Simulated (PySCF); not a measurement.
**Electron correlation in U(2+) (uranium, charge +2)**

[Rn] 5f3 7s1, one real determinant (an excited configuration). Computed with PySCF 2.14 in cc-pVDZ-X2C (9s8p6d4f1g, 100 functions), with the spin-free X2C one-electron Hamiltonian (Gaussian nucleus). Frozen: [Xe] 4f14 5d10; 12 electrons correlated.

MP2 pair energies summed by pair of shells (mhartree):

```json
{"pair": "6p-6p", "energy": "-102.60", "share (%)": "38.1"}
{"pair": "5f-6p", "energy": "-82.79", "share (%)": "30.7"}
{"pair": "6s-6p", "energy": "-27.20", "share (%)": "10.1"}
{"pair": "6p-7s", "energy": "-22.26", "share (%)": "8.3"}
{"pair": "5f-5f", "energy": "-11.16", "share (%)": "4.1"}
{"pair": "5f-6s", "energy": "-11.13", "share (%)": "4.1"}
{"pair": "5f-7s", "energy": "-6.70", "share (%)": "2.5"}
{"pair": "6s-6s", "energy": "-4.33", "share (%)": "1.6"}
{"pair": "6s-7s", "energy": "-1.12", "share (%)": "0.4"}
```

Total MP2 correlation energy: -269.28 mhartree.

Same-spin part -91.64 and opposite-spin part -177.64 mhartree; SCS-MP2 scales them by 1/3 and 6/5 to -243.72 mhartree.

The reference is one real determinant that mixes LS terms of this configuration.
